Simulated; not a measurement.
Program: an electronic-structure code. Geometries: PBE0-D4/def2-TZVP. ΔE: electronic, gas phase. CCSD(T)/CBS adds triple-zeta CCSD(T) − MP2 to the extrapolated MP2 energy (def2 sets, frozen cores). This one scheme is used for every species. Functionals use def2-TZVPP. B3LYP here is the variant with VWN-RPA as its local correlation; programs differ in this. HSE06 is defined as in plane-wave codes. One conformer a species, not always the lowest.

Reaction (hydrogenolysis of the Al–Si bond): `CS[SiH2][AlH][NH2]` + H₂ → `[NH2][AlH2]` + `CS[SiH3]`

`CS[SiH2][AlH][NH2]`:

Cartesian coordinates in Å:
```
C -1.002 1.310 -1.262
S -2.211 0.483 -0.191
Si -0.942 -0.029 1.468
Al 0.763 -1.561 0.605
N 2.132 -0.844 -0.260
H -1.524 1.576 -2.182
H -0.627 2.221 -0.795
H -0.167 0.653 -1.511
H -0.411 1.222 2.093
H -1.872 -0.659 2.445
H 0.674 -3.145 0.629
H 2.331 0.142 -0.315
H 2.856 -1.369 -0.725
```

H₂:

Z-matrix (Å, degrees):
```
H
H 1 0.746
```

`[NH2][AlH2]`:

```xyz
6

N    -0.202    0.501    0.767
Al    0.178   -0.442   -0.677
H    -1.123    0.606    1.160
H     0.472    1.011    1.315
H    -1.013   -1.180   -1.414
H     1.688   -0.495   -1.151
```

`CS[SiH3]`:

Z-matrix (Å, degrees):
```
C
S 1 1.816
H 1 1.090 2 106.8
H 1 1.090 2 111.1 3 118.6
H 1 1.090 2 111.1 3 -118.6
Si 2 2.124 1 99.1 3 -180.0
H 6 1.483 2 106.4 1 179.9
H 6 1.488 2 111.1 1 60.0
H 6 1.488 2 111.1 1 -60.2
```

(1) Is it downhill or uphill in electronic energy at CCSD(T)/CBS, and by how much? (An estimate is asked.)

(2) What do these levels give: r2SCAN-D4, B3LYP-D4, HSE06-D4, B2PLYP, PBE, revPBE, r2SCAN, B3LYP, HSE06, BHLYP, CCSD(T)/def2-SVP, MP2/def2-TZVPP? (Estimate.)

Largest T1 diagnostic among the species: 0.012.

## Answers

(1) The program gave: Downhill: ΔE = -0.13 eV.

(2) The calculation gave: r2SCAN-D4 -0.08, B3LYP-D4 -0.14, HSE06-D4 -0.04, B2PLYP -0.24, PBE -0.05, revPBE -0.08, r2SCAN -0.10, B3LYP -0.27, HSE06 -0.12, BHLYP -0.35, CCSD(T)/def2-SVP -0.24, MP2/def2-TZVPP -0.17 eV.

From BLYP to BHLYP (50 % exact exchange), in def2-TZVPP and without D4, ΔE moves by −0.12 eV. At CCSD(T), def2-SVP lies −0.11 eV from the extrapolated value and def2-TZVPP −0.03 eV.

Wall times of runs on species here (2 to 13 atoms): CCSD(T)/def2-SVP single point (4 runs), 0.1 to 6 s each; PBE0-D4/def2-TZVPP single point (4 runs), 0.05 to 5.5 s each; B3LYP-D4/def2-TZVPP single point (4 runs), 0.1 to 8.5 s each; PBE0-D4/def2-TZVP relaxation (4 runs), 0.15 to 81 s each; CCSD(T)/def2-TZVPP single point (4 runs), 0.1 s to 5.1 min each; PBE0-D4/def2-TZVP vibrational analysis (4 runs), 0.15 s to 3 min each. They ran on 2 to 4 threads of Arm Neoverse V2 (where recorded). Some hosts were shared with other jobs. The program was a development build.
